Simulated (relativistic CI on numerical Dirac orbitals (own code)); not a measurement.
Energy levels of Mt⁷⁷⁺

Computed by Dirac-Coulomb-Breit CI, KLI orbitals optimised for each configuration, model QED (radiative potential, 1s self-energy scaled to tabulated hydrogen-like ionisation energies), unscaled Slater integrals (own radial code, finite nucleus).

Configuration list (outside the closed core [Ar] 3d10): 4s²4p², 4s²4p4d, 4s4p³, 4s²4d², 4s²4p4f, 4p⁴, 4s4p²4d, 4s²4f², 4s4p²4f, 4p²4d², 4s²4d4f, 4s4p4d², 4p³4d, 4p²4f², 4s4p4d4f, 4p³4f. Levels of other configurations are missing.

The lowest level is 4s²4p² ³P0, with 67 % of that term; Hund's rules for 4s²4p² give ³P with J = 0, in agreement.

```
No.    Configuration  Term  J   E (Ry)    %  Next component (%)
  1           4s²4p²    ³P  0    0.000   67               33 ¹S
  2           4s²4p²    ³P  1   59.154  100                    
  3           4s²4p²    ¹D  2   59.656   66               34 ³P
  4       4s4p³(2P°)   ³P°  2   74.017   49              24 ⁵S°
  5       4s4p³(2P°)   ¹P°  1   75.819   30              28 ³D°
  6          4s²4p4d   ³F°  2   79.925   75              20 ¹D°
  7          4s²4p4d   ³D°  1   82.566   48              30 ¹P°
  8          4s²4p4d   ³P°  2   92.211   48              35 ³D°
  9          4s²4p4d   ³F°  3   92.382   47              30 ¹F°
 10  4s4p²(1S)<2S>4d    ³D  1   94.951   48               34 ⁵F
 11  4s4p²(1S)<2S>4d    ³D  2   95.504   30               16 ³F
 12  4s4p²(1S)<2S>4d    ³D  3  106.902   38               16 ⁵D
 13  4s4p²(1S)<2S>4d    ³D  2  107.957   26               25 ³F
 14          4s²4p4f    ³G  3  114.089   73               19 ¹F
 15          4s²4p4f    ³F  2  114.944   45               32 ¹D
 16          4s²4p4f    ³D  3  118.130   53               30 ³F
 17          4s²4p4f    ³G  4  118.180   42               32 ¹G
 18           4s²4p²    ³P  2  119.312   65               34 ¹D
 19           4s²4p²    ¹S  0  120.433   67               32 ³P
 20  4s4p²(1S)<2S>4f   ³F°  2  129.209   46              31 ⁵G°
 21  4s4p²(1S)<2S>4f   ³F°  3  129.426   29              15 ³G°
 22       4s4p³(2D°)   ³D°  2  132.426   49              47 ⁵S°
 23  4s4p²(1S)<2S>4f   ³F°  4  132.999   40              17 ⁵D°
 24  4s4p²(1S)<2S>4f   ³F°  3  133.507   24              22 ³G°
 25       4s4p³(2D°)   ³D°  3  133.722   91       2 4s4p²4f ¹F°
 26       4s4p³(2P°)   ³P°  0  134.310   95       5 4s²4p4d ³P°
 27       4s4p³(2P°)   ³P°  1  135.460   38              21 ³S°
 28       4s4p³(2D°)   ¹D°  2  135.540   70              13 ³D°
 29       4s4p³(4S°)   ³S°  1  135.785   33              27 ³P°
 30          4s²4p4d   ³D°  2  141.316   48              19 ¹D°
 31          4s²4p4d   ³F°  3  141.434   50              38 ¹F°
 32          4s²4p4d   ³P°  0  141.548   94         5 4s4p³ ³P°
 33          4s²4p4d   ³P°  1  141.561   53              37 ³D°
 34              4p⁴    ³P  2  150.223   57               28 ¹D
 35          4s²4p4d   ³F°  4  150.817   99                    
 36              4p⁴    ¹S  0  151.295   52               27 ³P
 37          4s²4p4d   ¹D°  2  151.602   44              43 ³P°
 38  4s4p²(3P)<4P>4d    ⁵D  1  152.823   49               23 ⁵F
 39  4s4p²(3P)<4P>4d    ⁵D  0  152.887   74               15 ³P
 40  4s4p²(3P)<4P>4d    ⁵F  2  152.929   42               22 ³F
 41          4s²4p4d   ³D°  3  153.026   66              31 ¹F°
 42  4s4p²(3P)<4P>4d    ⁵F  3  153.282   40               36 ³F
 43          4s²4p4d   ¹P°  1  153.483   61              27 ³P°
 44  4s4p²(1D)<2D>4d    ³G  4  154.419   33               27 ³F
 45  4s4p²(3P)<2P>4d    ³F  2  155.352   61               13 ³P
 46  4s4p²(1D)<2D>4d    ¹F  3  155.729   26               22 ³D
 47  4s4p²(3P)<2P>4d    ³D  1  155.872   25               17 ³P
 48  4s4p²(1D)<2D>4d    ³D  2  156.098   32               21 ³P
 49  4s4p²(3P)<2P>4d    ³D  1  156.176   35               23 ⁵P
 50  4s4p²(3P)<2P>4d    ³F  3  156.183   25               24 ³G
 51  4s4p²(1D)<2D>4d    ³D  1  157.920   37               26 ¹P
 52  4s4p²(3P)<2P>4d    ³F  2  158.075   30               24 ¹D
 53  4s4p²(1D)<2D>4d    ³P  0  158.237   67               16 ¹S
 54           4s²4d²    ³F  2  163.352   61               24 ¹D
 55  4s4p²(3P)<4P>4d    ⁵D  4  163.554   46               34 ⁵F
 56           4s²4d²    ³P  0  164.599   57               32 ¹S
 57  4s4p²(1D)<2D>4d    ³G  5  164.933   64               35 ⁵F
 58  4s4p²(3P)<4P>4d    ³P  2  164.998   35               17 ⁵P
 59  4s4p²(3P)<4P>4d    ³F  3  165.724   40               27 ⁵P
 60  4s4p²(1D)<2D>4d    ³D  3  166.279   62               12 ¹F
 61  4s4p²(3P)<4P>4d    ³P  1  166.419   33               31 ³D
 62  4s4p²(1D)<2D>4d    ³F  4  166.578   39               38 ¹G
 63  4s4p²(1D)<2D>4d    ¹D  2  166.744   34               21 ³P
 64  4s4p²(3P)<2P>4d    ³D  3  167.145   43               27 ³F
 65  4s4p²(3P)<2P>4d    ³F  4  167.397   61               23 ³G
 66  4s4p²(3P)<4P>4d    ³D  1  167.520   37               30 ¹P
 67  4s4p²(1D)<2D>4d    ³S  1  168.340   29               24 ¹P
 68  4s4p²(3P)<4P>4d    ³P  0  168.377   52               41 ¹S
 69  4s4p²(1D)<2D>4d    ³D  2  168.513   40               26 ¹D
 70  4s4p²(1D)<2D>4d    ¹F  3  168.664   45               31 ³F
```

Energies count from the lowest computed level; ° marks odd parity. Percentages are summed over parent terms; the parents shown are those of the largest component, closed shells are left out there, and <> holds an intermediate term.

The mean weight of the leading LS term, summed over parents, in these 70 levels is 50 %, and that of the leading jj configuration (from the same eigenvectors) 96 %, so jj coupling describes them better and the LS labels are nominal.

At this charge energies of transitions that change n are usually good to better than 1 %, and those within a shell (Δn = 0) to a few per cent.

LS names give the leading component of a level, which can be under half, so a name can repeat, a term be missing and a line seem to break the LS rules.

Run time: the run behind this took 1.1 s of wall time on one thread (processor not recorded).
